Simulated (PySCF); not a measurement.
```xyz
13

Si    -1.7230    -1.0497    -0.1152
N     -1.2548     0.5868     0.1849
Si     0.3030     1.3446     0.0690
Si     2.0329    -0.2388     0.0108
H     -0.5252    -1.8991     0.0659
H     -2.2461    -1.2750    -1.4869
H     -2.7826    -1.4520     0.8402
H     -2.0215     1.2257     0.3561
H      0.4186     2.2005    -1.1439
H      0.5021     2.2482     1.2324
H      3.3150     0.5092    -0.0323
H      1.9526    -1.0969    -1.1958
H      2.0290    -1.1035     1.2148
```

Charge 0, multiplicity 1.

### Question
Give the Mulliken and meta-Löwdin atomic charges from PySCF with PBE-D3(BJ)/def2-TZVP // B3LYP-D3(BJ)/def2-TZVP.

### Answer

```
atom  Mulliken (e)  meta-Löwdin (e)
----  ------------  ---------------
Si1           0.21             0.56
N2           -0.43            -0.77
Si3           0.20             0.47
Si4          -0.01             0.15
H5           -0.02            -0.09
H6           -0.04            -0.11
H7           -0.03            -0.10
H8            0.21             0.24
H9           -0.04            -0.10
H10          -0.03            -0.09
H11          -0.02            -0.06
H12          -0.01            -0.06
H13          -0.01            -0.06
```
